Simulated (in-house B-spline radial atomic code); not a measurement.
Whole-atom quantities along the 69-electron series, configuration [Xe] 4f14 5d1. Computed with an all-electron radial atomic-structure program (B-spline basis): non-relativistic Hartree-Fock, average of the configuration, point nuclei.

For ions that NIST doesn't list, the configuration is carried over from the isoelectronic series.

This level leaves out relativity, spin-orbit splitting included, which matters for heavy ions.

| ion | Z | E/Z² (Eh) | Σ<r²> (bohr²) | n(0)/Z³ (bohr⁻³) | Lamb diamagnetic shielding (ppm) | repulsion over attraction |
| --- | --- | --- | --- | --- | --- | --- |
| Bh38+ | 107 | -3.1478 | 6.2112 | 0.72565 | 13623.4 | 0.12229 |
| Hs39+ | 108 | -3.156 | 6.0313 | 0.72588 | 13772.1 | 0.12138 |
| Mt40+ | 109 | -3.164 | 5.8594 | 0.7261 | 13920.7 | 0.12049 |
| Ds41+ | 110 | -3.1719 | 5.695 | 0.72632 | 14069.4 | 0.11961 |
| Rg42+ | 111 | -3.1797 | 5.5377 | 0.72654 | 14218.1 | 0.11874 |
| Cn43+ | 112 | -3.1873 | 5.3871 | 0.72675 | 14366.7 | 0.11788 |
| Fl45+ | 114 | -3.2023 | 5.1042 | 0.72717 | 14664 | 0.11619 |
| Mc46+ | 115 | -3.2097 | 4.9713 | 0.72737 | 14812.6 | 0.11537 |
| Lv47+ | 116 | -3.2169 | 4.8436 | 0.72757 | 14961.2 | 0.11455 |
| Ts48+ | 117 | -3.224 | 4.721 | 0.72777 | 15109.8 | 0.11374 |
| Og49+ | 118 | -3.231 | 4.6031 | 0.72797 | 15258.4 | 0.11294 |

(1) With what power of Z does the column «Σ<r²> (bohr²)» change over this range?

Results:

(1) A fit of the logarithm of its size against log Z from Z = 107 to 118 has slope -3.06. Unscreened non-relativistic hydrogenic orbitals would give -2.

Time and hardware: 11 timed runs behind this needed 0.07 to 0.11 s of wall time each (median 0.08 s), on one thread (processor not recorded).
